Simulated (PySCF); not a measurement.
All of these have the formula C6H7N. Theory: PySCF 2.14.0, density-fitted response routines, TDDFT CAM-B3LYP/def2-SVPD, vertical, gas phase, core orbitals frozen in the response. Geometries: GFN2-xTB; one conformer of each isolated species. Triplets are in the Tamm–Dancoff approximation. 'Strongest' means the level of largest summed f among the lowest 8 singlets; it needn't be the same kind of state in each.

Problem. Rank by computed lowest singlet excitation energy, highest first.
A. `CC1=CC=NC=C1`
B. `C=CC/C=C\C#N`
C. `CC1=CC=CN=C1`
D. `C1CC1/C=C\C#N`

Solution. B (6.00 eV), D (5.87 eV), A (5.17 eV), C (5.03 eV).

```csv
SMILES,S1 (eV),gap (eV),f (strongest),first f ≥ 0.01 (nm),LUMO (eV),HOMO (eV),S1 mainly
C=CC/C=C\C#N,6.00,8.73,0.38,207,-0.45,-9.18,H→L (92%)
N#C/C=C\C1CC1,5.87,8.54,0.53,211,-0.21,-8.75,H→L (95%)
Cc1ccncc1,5.17,9.16,0.58,219,0.44,-8.72,H→L (97%)
Cc1cccnc1,5.03,8.92,0.51,225,0.34,-8.57,H-1→L (97%)
```

H and L stand for HOMO and LUMO.

Mean S1 by what the SMILES shows (count): a double or triple bond but no aromatic ring 5.93 eV (2); an aromatic ring 5.10 eV (2).

Run times: 4 timed runs behind this (TDDFT CAM-B3LYP/def2-SVPD; inputs of 14 atoms) took 25 to 64 s of wall time each, on one thread of Arm Neoverse N1 (where recorded). Some hosts were shared with other jobs, which can slow a run.
